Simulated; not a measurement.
CH₈BFSi₂ (`B[SiH2][SiH](C)F`). Total charge 0; spin multiplicity 1. Geometry: relaxed with PBE0-D4/def2-TZVP. It is one conformer, not always the lowest.

```xyz
13

B    -2.173   -0.271   -1.670
Si   -0.822    0.864   -0.752
Si    0.403   -0.643    0.590
C     1.920    0.135    1.333
F     0.860   -1.889   -0.323
H    -3.195   -0.561   -1.121
H    -1.952   -0.756   -2.739
H     0.138    1.563   -1.653
H    -1.397    1.859    0.199
H    -0.472   -1.196    1.660
H     2.473   -0.596    1.928
H     1.634    0.963    1.988
H     2.582    0.526    0.558
```

**Question.** What is the dipole moment at PBE/def2-TZVPP? (Estimate.)

**Answer.** The program gave: 1.63 D, with components (0.54, 1.14, 1.03) D in this frame, pointing from negative to positive charge.

**Question.** And with r2SCAN, B3LYP, ωB97M-V? (Best estimate.)

**Answer.** Computed: r2SCAN 1.58 D, B3LYP 1.53 D, ωB97M-V 1.46 D.

**Question.** Give the Mulliken charges with PBE, r2SCAN, B3LYP in def2-TZVPP. (An estimate is asked.)

**Answer.** The program gave:
| atom | PBE | r2SCAN | B3LYP |
| --- | --- | --- | --- |
| B1 | -0.04 | -0.03 | -0.05 |
| Si2 | 0.00 | 0.09 | 0.04 |
| Si3 | 0.48 | 0.54 | 0.55 |
| C4 | -0.38 | -0.32 | -0.39 |
| F5 | -0.29 | -0.33 | -0.34 |
| H6 | 0.04 | 0.02 | 0.05 |
| H7 | 0.04 | 0.02 | 0.06 |
| H8 | -0.05 | -0.07 | -0.07 |
| H9 | -0.05 | -0.07 | -0.07 |
| H10 | -0.09 | -0.11 | -0.10 |
| H11 | 0.11 | 0.08 | 0.11 |
| H12 | 0.11 | 0.08 | 0.11 |
| H13 | 0.12 | 0.09 | 0.11 |

B3LYP here is the variant with VWN-RPA as its local correlation; programs differ in this.

Wall times of runs on this molecule (13 atoms): PBE0-D4/def2-TZVPP single point, 3.1 s; B97M-V/def2-TZVPP single point, 8 s; wB97M-V/def2-TZVPP single point, 11 s; PBE0-D4/def2-TZVP relaxation, 1.9 min; PBE0-D4/def2-TZVP vibrational analysis, 2.6 min. They ran on 4 threads of AMD EPYC 7B13. The hosts were shared, and the program was a development build.
